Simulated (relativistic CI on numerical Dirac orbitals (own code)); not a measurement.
Line list: Forbidden lines, Ra27+

Computed by Dirac-Coulomb-Breit CI, orbitals from a KLI potential per configuration, QED by a radiative potential, unscaled Slater integrals (own radial code, finite nucleus).

Configuration list (outside the closed core [Kr] 4d10): 4f¹⁴5s, 4f¹⁴5p, 4f¹³5s², 4f¹⁴5d, 4f¹²5s5p², 4f¹³5s5p, 4f¹⁴5f, 4f¹²5s²5p, 4f¹³5p², 4f¹⁴5g, 4f¹²5s5d², 4f¹²5s²5d, 4f¹³5p5d, 4f¹³5s5d, 4f¹⁴6s, 4f¹²5s5p5d. Levels of other configurations are missing.

```
λ vac (Å)                   Lower                    Upper  Type   A (s⁻¹)  log gf
   50.537      4f¹³5s² ²F°5/2 [4]   4f¹²5s²5p ²P°3/2 [195]    E2  2.39e+06   -5.44
   212.73  4f¹²5s²5p ²K°13/2 [58]  4f¹²5s²5p ²I°13/2 [174]    E2  7.06e+04   -5.17
   212.73  4f¹²5s²5p ²K°13/2 [58]  4f¹²5s²5p ²I°13/2 [174]    M1  4.95e+05   -4.33
   214.83  4f¹²5s²5p ²H°11/2 [59]  4f¹²5s²5p ²I°13/2 [174]    E2  6.83e+04   -5.18
   214.83  4f¹²5s²5p ²H°11/2 [59]  4f¹²5s²5p ²I°13/2 [174]    M1  3.01e+05   -4.54
   226.70  4f¹²5s²5p ⁴I°11/2 [41]  4f¹²5s²5p ⁴I°13/2 [122]    M1  7.48e+05   -4.09
   227.14  4f¹²5s²5p ⁴G°11/2 [34]   4f¹²5s²5p ⁴I°15/2 [91]    E2  8.30e+04   -4.99
   229.75  4f¹²5s²5p ²K°13/2 [58]  4f¹²5s²5p ²K°15/2 [157]    E2  2.30e+04   -5.54
   229.75  4f¹²5s²5p ²K°13/2 [58]  4f¹²5s²5p ²K°15/2 [157]    M1  7.45e+05   -4.03
   230.50  4f¹²5s²5p ²I°13/2 [35]   4f¹²5s²5p ⁴I°15/2 [91]    E2  2.49e+04   -5.50
   230.50  4f¹²5s²5p ²I°13/2 [35]   4f¹²5s²5p ⁴I°15/2 [91]    M1  7.37e+05   -4.03
   231.98      4f¹³5s5p ⁴D7/2 [6]     4f¹³5s5p ⁴G11/2 [15]    E2  5.71e+04   -5.26
   232.20  4f¹²5s²5p ²H°11/2 [59]  4f¹²5s²5p ²K°15/2 [157]    E2  7.59e+04   -5.01
   238.61     4f¹³5s5p ⁴G5/2 [10]      4f¹³5s5p ⁴D1/2 [20]    E2  6.07e+04   -5.98
   251.77      4f¹³5s5p ²G7/2 [7]     4f¹³5s5p ⁴G11/2 [15]    E2  1.80e+04   -5.69
   253.43      4f¹³5s5p ⁴G9/2 [8]     4f¹³5s5p ⁴G11/2 [15]    E2  2.14e+04   -5.61
   253.43      4f¹³5s5p ⁴G9/2 [8]     4f¹³5s5p ⁴G11/2 [15]    M1  6.44e+05   -4.13
   265.05     4f¹³5s5p ⁴F3/2 [13]      4f¹³5s5p ⁴D1/2 [20]    M1  6.24e+05   -4.88
   1479.1      4f¹³5s² ²F°7/2 [3]       4f¹³5s² ²F°5/2 [4]    M1  4.74e+03   -5.03
```

Terms are leading LS components. Brackets give the number of a level in order of energy, since labels repeat. The list gives strong lines, with weight on those to low levels, among the lowest 200 of 2847 levels, so that lines to higher ones, which can be the strongest, are missing. Levels whose partners in the same complex of configurations lie outside the list can be far off, and so can their lines. Rates are taken at the computed energies, electric ones in the length gauge.

At this charge energies of transitions that change n are usually good to better than 1 %, and those within a shell (Δn = 0) to a few per cent.

LS names give the leading component of a level, which can be under half, so a name can repeat, a term be missing and a line seem to break the LS rules.

Timing: the run behind this took 5.4 s on one thread (processor not recorded).
